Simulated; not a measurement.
No+, configuration [Rn] 5f14 7s1. All-electron calculation, non-relativistic Kohn-Sham, exchange-only LDA, spin-polarised, spherical densities, point nucleus; open shells are filled with parallel spins first (spin-orbit coupling, left out, can overturn this in heavy ions); relativity is left out, which matters for an element this heavy. Program: a radial shooting solver on a logarithmic mesh with Libxc functionals.

Radial electron density D(r) = 4 pi r^2 rho(r):

| r (bohr) | D(r) (e/bohr) | spin D(r) |
|---|---|---|
| 0.0005778 | 2.863 | 0.0000414 |
| 0.0006781 | 3.862 | 0.0000558 |
| 0.0008021 | 5.270 | 0.0000761 |
| 0.0009413 | 7.054 | 0.000102 |
| 0.001105 | 9.397 | 0.000135 |
| 0.001296 | 12.44 | 0.000179 |
| 0.001533 | 16.59 | 0.000238 |
| 0.001799 | 21.64 | 0.000309 |
| 0.002112 | 27.97 | 0.000398 |
| 0.002478 | 35.75 | 0.000505 |
| 0.002931 | 45.63 | 0.000639 |
| 0.00344 | 56.68 | 0.000782 |
| 0.004037 | 69.17 | 0.000936 |
| 0.004737 | 82.70 | 0.00109 |
| 0.005604 | 97.25 | 0.00122 |
| 0.006576 | 110.4 | 0.00130 |
| 0.007717 | 121.5 | 0.00129 |
| 0.009056 | 129.3 | 0.00115 |
| 0.01071 | 132.9 | 0.000860 |
| 0.01257 | 132.0 | 0.000444 |
| 0.01475 | 128.4 | -0.0000410 |
| 0.01731 | 124.8 | -0.000460 |
| 0.02032 | 125.1 | -0.000620 |
| 0.02403 | 133.1 | -0.000299 |
| 0.0282 | 148.9 | 0.000545 |
| 0.0331 | 169.1 | 0.00171 |
| 0.03884 | 186.4 | 0.00268 |
| 0.04595 | 193.4 | 0.00276 |
| 0.05392 | 187.1 | 0.00166 |
| 0.06327 | 174.7 | 0.0000489 |
| 0.07425 | 168.3 | -0.000598 |
| 0.08784 | 175.9 | 0.000869 |
| 0.1031 | 189.3 | 0.00316 |
| 0.121 | 191.0 | 0.00329 |
| 0.142 | 171.9 | -0.000124 |
| 0.1679 | 144.4 | -0.00362 |
| 0.1971 | 134.9 | -0.00144 |
| 0.2312 | 144.2 | 0.00474 |
| 0.2714 | 147.4 | 0.00670 |
| 0.321 | 122.1 | 0.00179 |
| 0.3767 | 82.67 | 0.000754 |
| 0.4421 | 56.76 | 0.00861 |
| 0.5188 | 53.44 | 0.0120 |
| 0.6088 | 57.20 | -0.000452 |
| 0.7202 | 52.04 | -0.0130 |
| 0.8451 | 39.16 | 0.00103 |
| 0.9918 | 26.75 | 0.0329 |
| 1.164 | 18.66 | 0.0470 |
| 1.377 | 13.41 | 0.0231 |
| 1.616 | 9.409 | -0.00861 |
| 1.896 | 5.867 | 0.000421 |
| 2.225 | 3.160 | 0.0746 |
| 2.632 | 1.466 | 0.197 |
| 3.089 | 0.7313 | 0.298 |
| 3.625 | 0.4509 | 0.336 |
| 4.253 | 0.3184 | 0.295 |
| 5.032 | 0.2007 | 0.198 |
| 5.905 | 0.1027 | 0.102 |
| 6.929 | 0.03947 | 0.0394 |
| 8.131 | 0.01094 | 0.0109 |
| 9.619 | 0.001923 | 0.00192 |
| 11.29 | 0.0002414 | 0.000241 |

D(r) has 5 maxima, at r = 0.0112, 0.0456, 0.113, 0.259, 0.619 bohr, and minima at 0.0186, 0.0743, 0.194, 0.491 bohr, inside which lie 1.88, 11.41, 31.46, 62.04 electrons.

Cost: the run behind this needed 0.33 s of wall time on one thread (processor not recorded).
